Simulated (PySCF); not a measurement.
# C2H13OPSi3: full NMR table

| Item | Value |
| --- | --- |
| Formula | C2H13OPSi3 |
| SMILES | C[Si@H](O[SiH3])[Si@@H](C)P |
| Point group of the computed structure | C1 |
| Carbon signals | 2 |
| Proton signals | 6 |

Molfile (atoms numbered from 1):
```
C2H13OPSi3
     RDKit          3D

 20 19  0  0  0  0  0  0  0  0999 V2000
    1.0491    2.4676    0.2097 C   0  0  0  0  0  0  0  0  0  0  0  0
    0.4878    0.7109    0.6725 Si  0  0  2  0  0  4  0  0  0  0  0  0
    1.6780   -0.3275    0.2742 O   0  0  0  0  0  0  0  0  0  0  0  0
    2.8714   -1.1036   -0.4914 Si  0  0  0  0  0  4  0  0  0  0  0  0
   -1.3746    0.0344   -0.5410 Si  0  0  1  0  0  4  0  0  0  0  0  0
   -1.5346   -1.8726   -0.6354 C   0  0  0  0  0  0  0  0  0  0  0  0
   -3.2579    0.9571    0.3061 P   0  0  0  0  0  0  0  0  0  0  0  0
    1.2726    2.5372   -0.8521 H   0  0  0  0  0  0  0  0  0  0  0  0
    0.2797    3.2004    0.4327 H   0  0  0  0  0  0  0  0  0  0  0  0
    1.9476    2.7549    0.7493 H   0  0  0  0  0  0  0  0  0  0  0  0
    0.4270    0.5772    2.1374 H   0  0  0  0  0  0  0  0  0  0  0  0
    2.6659   -2.5164   -0.1807 H   0  0  0  0  0  0  0  0  0  0  0  0
    2.7345   -0.8353   -1.9233 H   0  0  0  0  0  0  0  0  0  0  0  0
    4.1344   -0.5894    0.0331 H   0  0  0  0  0  0  0  0  0  0  0  0
   -1.4093    0.5120   -1.9442 H   0  0  0  0  0  0  0  0  0  0  0  0
   -2.3846   -2.1803   -1.2401 H   0  0  0  0  0  0  0  0  0  0  0  0
   -0.6395   -2.3096   -1.0688 H   0  0  0  0  0  0  0  0  0  0  0  0
   -1.6622   -2.3044    0.3548 H   0  0  0  0  0  0  0  0  0  0  0  0
   -3.1886    0.2954    1.5180 H   0  0  0  0  0  0  0  0  0  0  0  0
   -4.1018    0.0027   -0.2235 H   0  0  0  0  0  0  0  0  0  0  0  0
  1  2  1  0
  2  3  1  0
  3  4  1  0
  2  5  1  0
  5  6  1  0
  5  7  1  0
  1  8  1  0
  1  9  1  0
  1 10  1  0
  2 11  1  1
  4 12  1  0
  4 13  1  0
  4 14  1  0
  5 15  1  6
  6 16  1  0
  6 17  1  0
  6 18  1  0
  7 19  1  0
  7 20  1  0
M  END
```

PySCF 2.14 calculation with coordinates at the GFN2-xTB level and shielding tensors at PBE0/pcSseg-1 (GIAO); isolated molecule, equivalent nuclei averaged, one computed conformer, non-relativistic Hamiltonian.

Chemical shifts δ = σref − σ; $^{1}$H (σ = 31.72 ppm) and $^{13}$C (σ = 186.93 ppm) and $^{29}$Si (σ = 349.16 ppm) vs TMS; $^{31}$P (σ = 318.38 ppm) vs H3PO4; H2O for $^{17}$O (σ = 336.08 ppm), all at this level.

| carbon | δC, type | δH (multiplicity) | HMBC from (2–3 bonds) | span of the C tensor (ppm) |
| --- | --- | --- | --- | --- |
| C1 | 2.6, CH3 | 0.41 (d) | H11, H15 | 21 |
| C6 | 0.5, CH3 | 0.48 (m) | H11, H15, H19/H20 | 13 |

Other nuclei:
```json
{"atoms": "H11", "nucleus": "$^{1}$H", "environment": "hydrogen on a silicon bonded to C, O, Si", "δ (ppm)": "5.59", "σ (ppm)": "26.13"}
{"atoms": "H12/H13/H14", "nucleus": "$^{1}$H", "environment": "hydrogen on a silicon bonded to O", "δ (ppm)": "5.10", "σ (ppm)": "26.62"}
{"atoms": "H15", "nucleus": "$^{1}$H", "environment": "hydrogen on a silicon bonded to C, P, Si", "δ (ppm)": "4.34", "σ (ppm)": "27.38"}
{"atoms": "H19/H20", "nucleus": "$^{1}$H", "environment": "hydrogen on a phosphorus bonded to Si", "δ (ppm)": "0.94", "σ (ppm)": "30.78"}
{"atoms": "P7", "nucleus": "$^{31}$P", "environment": "phosphorus bonded to Si, 2 H", "δ (ppm)": "-288.9", "σ (ppm)": "607.3"}
{"atoms": "Si2", "nucleus": "$^{29}$Si", "environment": "silicon bonded to C, O, Si, H", "δ (ppm)": "-4.6", "σ (ppm)": "353.8"}
{"atoms": "Si4", "nucleus": "$^{29}$Si", "environment": "silicon bonded to O, 3 H", "δ (ppm)": "-44.9", "σ (ppm)": "394.1"}
{"atoms": "Si5", "nucleus": "$^{29}$Si", "environment": "silicon bonded to C, P, Si, H", "δ (ppm)": "-58.4", "σ (ppm)": "407.5"}
{"atoms": "O3", "nucleus": "$^{17}$O", "environment": "oxygen bonded to 2 Si", "δ (ppm)": "8.8", "σ (ppm)": "327.2"}
```

1. δC 2.6, 0.5: methyl carbon bonded to Si; an electropositive neighbour leaves it electron-rich and shielded.
2. δH 5.59: hydrogen on a silicon bonded to C, O, Si.
3. δH 5.10: hydrogen on a silicon bonded to O.
4. δH 0.94: hydrogen on a phosphorus bonded to Si.
5. δH 0.48, 0.41: hydrogen on a methyl carbon bonded to Si; an electropositive neighbour shields it, as in TMS itself.

Splittings by $^{31}$P in the carbon and heteronuclear signals aren't shown, as no couplings were computed. Shifts are as computed. Against solution values, carbons near 30 ppm lie about +3 ppm off and those near 130 ppm about +5 ppm. Of 1309 compounds with measured shifts, 239 miss one by over three times the rms of a fit or turn the order of signals round; such compounds aren't used in these exercises. Experimental scales use liquid or dissolved standards, which lie at an offset from isolated H2O (liquid H2O: subtract about 36 ppm) and H3PO4. No couplings were computed; multiplicities are counted from neighbouring protons, with m where these are inequivalent, close in shift, in a saturated or five-membered ring or joined by F or P, and br s for small geminal =CH2 splittings.

Timing: the PBE0/pcSseg-1 NMR shielding run behind this (20 atoms in its input) needed 2.2 min of wall time on one thread of Intel Xeon at 2.5 GHz, with a peak memory of 0.96 GiB. The host was shared, so the time is rough.
